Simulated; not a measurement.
Ds, 110 electrons, occupied as [Rn] 5f14 6d9 7s1 (a chosen configuration; the ground configuration is not known).

All-electron calculation, Dirac Kohn-Sham, PBE, spin-unpolarised, spherical densities, point nucleus; open shells fill j = l - 1/2 first. Program: a radial shooting solver on a logarithmic mesh with Libxc functionals.

Energy parts (Ry):
| part | energy |
|---|---|
| total | -90389.3031 |
| kinetic | 129165.4503 |
| electron-nucleus | -250597.6194 |
| Hartree | 32403.1845 |
| exchange-correlation | -1360.3186 |

Orbitals (lengths in bohr, moments of r in powers of bohr):
\begin{tabular}{lrrrrr}
orbital & occ. & eigenvalue (Ry) & <r^4> & <1/r> & small-component weight \\ \hline
1s1/2 & 2 & -13486.14 & 6.850e-08 & 182.8 & 1.99e-01 \\
2s1/2 & 2 & -2715.851 & 8.340e-06 & 48.51 & 4.89e-02 \\
2p1/2 & 2 & -2628.474 & 4.460e-06 & 48.11 & 4.90e-02 \\
2p3/2 & 4 & -1905.740 & 0.00001275 & 28.13 & 3.74e-02 \\
3s1/2 & 2 & -722.8154 & 0.0003011 & 16.96 & 1.71e-02 \\
3p1/2 & 2 & -684.1963 & 0.0002469 & 16.76 & 1.71e-02 \\
3p3/2 & 4 & -510.0902 & 0.0005263 & 11.43 & 1.36e-02 \\
3d3/2 & 4 & -455.5832 & 0.0003178 & 11.33 & 1.35e-02 \\
3d5/2 & 6 & -425.3315 & 0.0003855 & 10.53 & 1.28e-02 \\
4s1/2 & 2 & -203.7365 & 0.005695 & 7.187 & 6.62e-03 \\
4p1/2 & 2 & -185.7032 & 0.005568 & 7.038 & 6.50e-03 \\
4p3/2 & 4 & -136.4816 & 0.01069 & 5.229 & 5.17e-03 \\
4d3/2 & 4 & -110.1337 & 0.01021 & 5.061 & 4.94e-03 \\
4d5/2 & 6 & -102.0801 & 0.01195 & 4.773 & 4.66e-03 \\
4f5/2 & 6 & -67.45973 & 0.009964 & 4.556 & 4.31e-03 \\
4f7/2 & 8 & -65.10954 & 0.01073 & 4.448 & 4.20e-03 \\
5s1/2 & 2 & -51.42156 & 0.08426 & 3.298 & 2.47e-03 \\
5p1/2 & 2 & -43.61771 & 0.09373 & 3.171 & 2.35e-03 \\
5p3/2 & 4 & -29.76673 & 0.1800 & 2.471 & 1.81e-03 \\
5d3/2 & 4 & -18.88464 & 0.2445 & 2.264 & 1.57e-03 \\
5d5/2 & 6 & -16.91596 & 0.2900 & 2.145 & 1.46e-03 \\
6s1/2 & 2 & -8.68583 & 1.581 & 1.439 & 7.03e-04 \\
6p1/2 & 2 & -6.01284 & 2.222 & 1.314 & 6.02e-04 \\
5f5/2 & 6 & -4.23402 & 0.7257 & 1.750 & 1.02e-03 \\
5f7/2 & 8 & -3.84088 & 0.8090 & 1.704 & 9.81e-04 \\
6p3/2 & 4 & -3.31684 & 5.354 & 1.008 & 3.96e-04 \\
7s1/2 & 1 & -0.59677 & 102.1 & 0.4853 & 8.99e-05 \\
6d3/2 & 4 & -0.52765 & 30.68 & 0.7102 & 1.97e-04 \\
6d5/2 & 5 & -0.35192 & 50.58 & 0.6436 & 1.63e-04 \\
\end{tabular}

The highest occupied level is 6d5/2 at -4.788 eV. Summed over all electrons, <r^2> = 80.04 bohr^2, which gives a Langevin (diamagnetic) susceptibility term of -63.4 x 10^-6 cm^3/mol. The density falls to 0.001 e/bohr^3 at r = 4.45 bohr.

Run time: the calculation behind this needed 0.31 s of wall time on one thread (processor not recorded).
